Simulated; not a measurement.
Values are calculated unless marked as measured or tabulated.
Task: These are the eigenvalues of the occupied orbitals of an atom or ion with whole-number occupations (Ry). Level of theory: Dirac Kohn-Sham, PBE, spin-unpolarised, spherical densities, point nucleus (a radial shooting solver on a logarithmic mesh with Libxc functionals).

orbital  eigenvalue
1s1/2     -10749.09
2s1/2     -2082.663
2p1/2     -2012.570
2p3/2     -1559.069
3s1/2     -540.9279
3p1/2     -509.3682
3p3/2     -402.3162
3d3/2     -354.8600
3d5/2     -334.5051
4s1/2     -145.1849
4p1/2     -130.6434
4p3/2     -101.4515
4d3/2     -79.13818
4d5/2     -73.99922
4f5/2     -44.59497
4f7/2     -43.15899
5s1/2     -33.76835
5p1/2     -27.76199
5p3/2     -20.14266
5d3/2     -11.51734
5d5/2     -10.39821
6s1/2      -5.03674
6p1/2      -3.26079
6p3/2      -2.11677
5f5/2      -0.97584
5f7/2      -0.81860
7s1/2      -0.71259

Which element is it, and in what charge state? The configuration may be excited. Open shells, if any, fill j = l - 1/2 first.

Result: Z = 101, mendelevium, charge +1: Md+ in [Rn] 5f13 7s1. The list shows which subshells hold electrons but not how many an open one holds; the 1s level, -5374.5 hartree, gives Z - s = 103.7 by -(Z - s)^2/2, which with screening and relativity narrows Z to a few neighbours, and the depths of the outer levels then fix element, charge and occupations together.

The calculation behind this took 0.4 s of wall time on one thread (processor not recorded).
